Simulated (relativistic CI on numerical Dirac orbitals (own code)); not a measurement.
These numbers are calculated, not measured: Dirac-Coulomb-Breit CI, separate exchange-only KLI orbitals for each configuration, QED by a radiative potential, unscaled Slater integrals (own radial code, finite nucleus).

The strongest absorption lines from the ground level of an ion, among the configurations computed and to levels below about 1230 eV (vacuum wavelength in nm, gf): 1.6172 (0.00036), 1.9483 (0.00093), 2.6495 (1.9), 3.1549 (0.65).

Q: Which ion is it?
A. Ra56+
B. Bi51+
C. Ra54+
D. Pt46+

A: A. Ra56+ has 32 electrons and the ground level 4s2 4p2 3P_0; the strongest line goes to 4s2 4p 4d 3D°_1. The pattern of lines fixes the number of electrons, and along that sequence the line energies rise steadily with the charge (about as its square where n changes within one kind of shell, about linearly where n is kept but much faster in heavy ions where fine structure, which grows about as Z⁴, sets the gap, and irregularly where shells cross), which fixes Z. Configurations outside the model, such as inner-shell arrays, can give stronger lines. At this charge energies of transitions that change n are usually good to better than 1 %, and those within a shell (Δn = 0) to a few per cent.

LS names give the leading component of a level, which can be under half, so a name can repeat, a term be missing and a line seem to break the LS rules.

The calculation behind this took 0.7 s of wall time on one thread (processor not recorded).
